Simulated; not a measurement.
Reactions of `[Li][S]C`.

Gas-phase electronic energies from the program, PBE0-D4/def2-TZVP geometries. CCSD(T)/CBS is the MP2 limit (def2-TZVPP, def2-QZVPP) plus CCSD(T) − MP2 in def2-TZVPP, frozen cores. This one scheme is used for every species. DFT in def2-TZVPP. B3LYP here is the variant with VWN-RPA as its local correlation; programs differ in this. For Br, Ge, Li outer-core shells are correlated without core-valence functions, which leaves a few kJ/mol of doubt a bond. Scalar relativity is left out up to krypton. One conformer a species, not always the lowest.

```
                                                               reaction  CCSD(T)/CBS(def2) (eV)
                                   `[Li][S]C` + H–F → `[Li][F]` + CH₃SH                       ?
             `[Li][S]C` + `C[Si](C)(C)O` → `[Li][O][Si](C)(C)C` + CH₃SH                   -0.39
              `[Li][S]C` + `C[N](C)[GeH]` → `[Li][N](C)C` + `C[S][GeH]`                    0.68
`[Li][S]C` + `[F][Al]([SiH3])[SH]` → `C[S][Al]([F])[SiH3]` + `[Li][SH]`                   -0.20
                                  `[Li][S]C` + HBr → `[Li][Br]` + CH₃SH                       ?
       `[Li][S]C` + `[CH3][GeH2][Cl]` → `C[CH2][GeH2][Cl]` + `[Li][SH]`                   -0.35
              `[Li][S]C` + `[Cl][Zn][Cl]` → `[Li][Cl]` + `C[S][Zn][Cl]`                   -0.66
```

(1) Fill in the missing values. (Estimate.)

Largest T1 diagnostic: 0.016, for `C[N](C)[GeH]`.

## Answers

(1) The program gave: `[Li][S]C` + H–F → `[Li][F]` + CH₃SH: -0.71 eV; `[Li][S]C` + HBr → `[Li][Br]` + CH₃SH: -1.28 eV.

Wall times of runs on species here (2 to 15 atoms): PBE0-D4/def2-TZVPP single point (19 runs), 0.15 to 9 s each on 2 to 4 threads, plus one NVIDIA H100 GPU for one of the runs; PBE0-D4/def2-TZVP vibrational analysis (18 runs), 1.2 s to 3.7 min each on 2 to 4 threads, plus one NVIDIA H100 GPU for 2 of the runs. They ran on various AMD EPYC, Arm Neoverse and Intel Xeon processors (where recorded). Some hosts and some GPUs were shared, and the program was a development build.
